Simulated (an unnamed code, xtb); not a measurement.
One start relaxed at several levels (xtb for GFN2-xTB, else the unnamed code in def2-TZVP; the unnamed code runs restricted): C2H6Cl2Si (intended: SMILES C[Si@H](Cl)CCl), torsions set: Cl3-Si2-C4-Cl5 = -60 deg, H6-C1-Si2-Cl3 = -120 deg.

```xyz
11

C      0.7605    -1.0361     0.8854
Si     0.0586     0.6283     0.4158
Cl    -1.5178     1.1055     1.7095
C     -0.5658     0.5627    -1.3430
Cl    -1.8331    -0.6770    -1.4818
H      1.8314    -0.9232     1.1519
H      0.6641    -1.7330     0.0277
H      0.2031    -1.4399     1.7553
H      1.1116     1.6488     0.5250
H     -0.9859     1.5509    -1.6214
H      0.2735     0.3130    -2.0242
```
Charge 0, spin multiplicity 1.

Bonds are judged by distance (1.2 times the sum of covalent radii, 1.32 for bridging hydrogen, 1.5 where pieces are held stiffly; atoms across a flat four-ring of two O, N, S or halogen bridges, and doubly bridged s-block atoms, are not joined).

```json
[
 {"level": "GFN2-xTB", "first stationary point": "minimum", "lowering from it (kcal/mol)": "0.0", "final structure": "same bonds", "point group": "C1", "Cl–Si bonds (Å)": "2.013", "C–Cl bonds (Å)": "1.789", "C–Si bonds (Å)": "1.895 to 1.919", "lowest mode (cm⁻¹)": "42", "rough cost (core-s, shared machine)": "-"},
 {"level": "PBE", "first stationary point": "minimum", "lowering from it (kcal/mol)": "0.0", "final structure": "same bonds", "point group": "C1", "Cl–Si bonds (Å)": "2.074", "C–Cl bonds (Å)": "1.802", "C–Si bonds (Å)": "1.865 to 1.893", "lowest mode (cm⁻¹)": "57", "rough cost (core-s, shared machine)": "300"},
 {"level": "B3LYP (VWN5)", "first stationary point": "minimum", "lowering from it (kcal/mol)": "0.0", "final structure": "same bonds", "point group": "C1", "Cl–Si bonds (Å)": "2.073", "C–Cl bonds (Å)": "1.808", "C–Si bonds (Å)": "1.861 to 1.888", "lowest mode (cm⁻¹)": "59", "rough cost (core-s, shared machine)": "600"}
]
```

GFN2-xTB: Another start of this set ends 0.64 kcal/mol lower at this level (same bonds; that end against this one: another conformation, Cl–C–Si–Cl torsions 178° against 67°; C1).
PBE: Another start of this set ends 1.09 kcal/mol lower at this level (same bonds; that end against this one: another conformation, Cl–C–Si–Cl torsions 177° against 69°; C1).
B3LYP (VWN5): Another start of this set ends 1.15 kcal/mol lower at this level (same bonds; that end against this one: another conformation, Cl–C–Si–Cl torsions 177° against 70°; C1).
